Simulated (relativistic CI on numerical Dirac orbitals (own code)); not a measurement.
Inner-shell lines of Dy⁵⁴⁺

Method of calculation: Dirac-Coulomb-Breit CI, orbitals from a KLI potential per configuration, a model potential for QED, unscaled Slater integrals (own radial code, finite nucleus).

CI space (outside the closed core 1s2 2s2): 2p6 3s2, 2p5 3s2 3d, 2p5 3s2 4s, 2p5 3s2 4d, 2p5 3s 3p 3d, 2p6 3s 3p, 2p5 3s 3p 4s. Levels of other configurations are missing.

The table holds the strongest lines. The upper levels have an inner-shell vacancy. Auger decay, open to those above the ionisation limit, is not computed, and radiative decays to configurations outside the model are missing too. Absolute energies can be off by a few tenths of a per cent, so close lines can change order. LS names give the leading component, which can be well under half, for lower levels too. Brackets number the levels in order of energy.

| λ (Å) | Upper | Lower | A (s⁻¹) | gA (s⁻¹) |
| --- | --- | --- | --- | --- |
| 1.76242 | 2p5 3s 3p 3d 3D_2 [41] | 2p6 3s 3p 3P°_1 [3] | 1.61e+15 | 8.03e+15 |
| 1.76239 | 2p5 3s 3p 3d 3D_3 [84] | 2p6 3s 3p 3P°_2 [4] | 1.06e+15 | 7.44e+15 |
| 1.7621 | 2p5 3s 3p 3d 3D_1 [40] | 2p6 3s 3p 3P°_0 [2] | 1.59e+15 | 4.76e+15 |
| 1.76186 | 2p5 3s 3p 3d 1D_2 [93] | 2p6 3s 3p 1P°_1 [5] | 1.14e+15 | 5.71e+15 |
| 1.76177 | 2p5 3s 3p 3d 3D_1 [43] | 2p6 3s 3p 3P°_1 [3] | 1.59e+15 | 4.77e+15 |
| 1.76052 | 2p5 3s 3p 3d 1P_1 [95] | 2p6 3s 3p 1P°_1 [5] | 1.63e+15 | 4.90e+15 |
| 1.7605 | 2p5 3s2 3d 1P°_1 [15] | 2p6 3s2 1S_0 [1] | 1.64e+15 | 4.92e+15 |
| 1.75999 | 2p5 3s 3p 3d 3P_2 [87] | 2p6 3s 3p 3P°_2 [4] | 1.22e+15 | 6.10e+15 |
| 1.75974 | 2p5 3s 3p 3d 3P_1 [89] | 2p6 3s 3p 3P°_2 [4] | 9.11e+14 | 2.73e+15 |
| 1.75964 | 2p5 3s 3p 3d 1S_0 [96] | 2p6 3s 3p 1P°_1 [5] | 1.71e+15 | 1.71e+15 |
| 1.75882 | 2p5 3s 3p 3d 1D_2 [97] | 2p6 3s 3p 1P°_1 [5] | 3.69e+14 | 1.85e+15 |
| 1.59441 | 2p5 3s 3p 3d 3D_2 [105] | 2p6 3s 3p 3P°_1 [3] | 6.76e+14 | 3.38e+15 |
| 1.59383 | 2p5 3s 3p 3d 3D_1 [104] | 2p6 3s 3p 3P°_0 [2] | 7.08e+14 | 2.12e+15 |
| 1.59238 | 2p5 3s 3p 3d 3P_2 [123] | 2p6 3s 3p 3P°_2 [4] | 9.75e+14 | 4.87e+15 |
| 1.5917 | 2p5 3s 3p 3d 5P_1 [124] | 2p6 3s 3p 3P°_2 [4] | 1.02e+15 | 3.06e+15 |
| 1.59162 | 2p5 3s 3p 3d 3D_3 [125] | 2p6 3s 3p 3P°_2 [4] | 8.49e+14 | 5.94e+15 |
| 1.59137 | 2p5 3s 3p 3d 3P_1 [106] | 2p6 3s 3p 3P°_1 [3] | 6.30e+14 | 1.89e+15 |
| 1.59108 | 2p5 3s 3p 3d 3F_2 [134] | 2p6 3s 3p 1P°_1 [5] | 8.17e+14 | 4.09e+15 |
| 1.59059 | 2p5 3s2 3d 3D°_1 [99] | 2p6 3s2 1S_0 [1] | 1.03e+15 | 3.09e+15 |
| 1.35617 | 2p5 3s2 4d 1P°_1 [165] | 2p6 3s2 1S_0 [1] | 6.08e+14 | 1.82e+15 |

Cost: the calculation behind this needed 0.36 s of wall time on one thread (processor not recorded).
